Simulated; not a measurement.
A nudged elastic band was laid between two geometries of C$_{2}$H$_{6}$ClNSi$_{2}$ (12 atoms, charge 0, multiplicity 1).

The calculation used an electronic-structure code, RKS BLYP-D4/STO-3G.

```
movable images  : 7
climbing image  : yes
spring          : 5.0 eV/Å²
optimiser       : quadratic models (default)
start path      : IDPP
force threshold : 0.05 eV/Å
iteration limit : 53
end points      : relaxed
```

Image 0:

```xyz
12
Properties=species:S:1:pos:R:3
Si 0.069 -1.917 -0.447
C 0.602 -0.472 0.660
Si -0.418 1.100 0.460
Cl -2.424 0.825 1.094
C -0.065 2.430 -0.669
N 0.287 2.823 0.590
H 0.187 -1.522 -1.842
H 0.929 -3.063 -0.196
H -1.312 -2.271 -0.164
H 1.656 -0.204 0.449
H 0.560 -0.783 1.722
H 0.004 2.999 -1.622
```

Image 8:

```xyz
12
Properties=species:S:1:pos:R:3
Si 0.284 -1.776 -0.843
C 0.933 -0.300 0.157
Si -0.395 0.858 0.825
Cl -1.742 -0.148 2.120
C -0.930 2.374 0.062
N -0.127 2.679 1.125
H 1.409 -2.555 -1.337
H -0.556 -2.611 -0.001
H -0.496 -1.288 -1.969
H 1.608 0.314 -0.472
H 1.539 -0.667 1.007
H -1.450 3.063 -0.639
```

(1) What changes between the two ends?

(2) What energy profile does the band end with?

(3) What is the geometry of the highest image?

(4) What are the harmonic wavenumbers there?

Answers

(1) No bond is made or broken. The dihedral H8–Si1–C2–Si3 goes from -180 to -62°.

(2) It converged. The highest image is number 4 of 0 to 8, 1.2 kcal/mol above the ends, which have the same energy within 2 meV. A vibrational analysis at the climbing image gives one clearly imaginary mode, 115i cm⁻¹: a first-order saddle point. Limits of this set-up: minimal basis.

```csv
image,path coordinate (Å),energy (kcal/mol),dihedral H8–Si1–C2–Si3 (°)
0,0.00,0.0,-180
1,0.54,0.2,-166
2,1.09,0.6,-151
3,1.63,1.1,-136
4,2.17,1.2,-121
5,2.72,1.0,-106
6,3.27,0.6,-91
7,3.82,0.1,-76
8,4.37,0.0,-62
```

(3) 
```xyz
12
Properties=species:S:1:pos:R:3
Si 0.246 -1.840 -0.714
C 0.864 -0.363 0.317
Si -0.427 0.946 0.725
Cl -2.001 0.154 1.906
C -0.728 2.433 -0.205
N -0.035 2.759 0.926
H 0.980 -1.888 -1.969
H 0.466 -3.076 0.019
H -1.172 -1.705 -1.008
H 1.686 0.153 -0.216
H 1.292 -0.730 1.269
H -1.094 3.101 -1.015
```

(4) 115i, 34, 93, 171, 201, 245, 272, 483, 613, 639, 748, 779, 804, 824, 858, 928, 1045, 1086, 1092, 1178, 1207, 1251, 1453, 1608, 2572, 2628, 2632, 3233, 3262, 3336 cm⁻¹.

Time of the run: 2 min on 1 thread of Arm Neoverse V1 (shared host), peak memory 0.1 GiB.
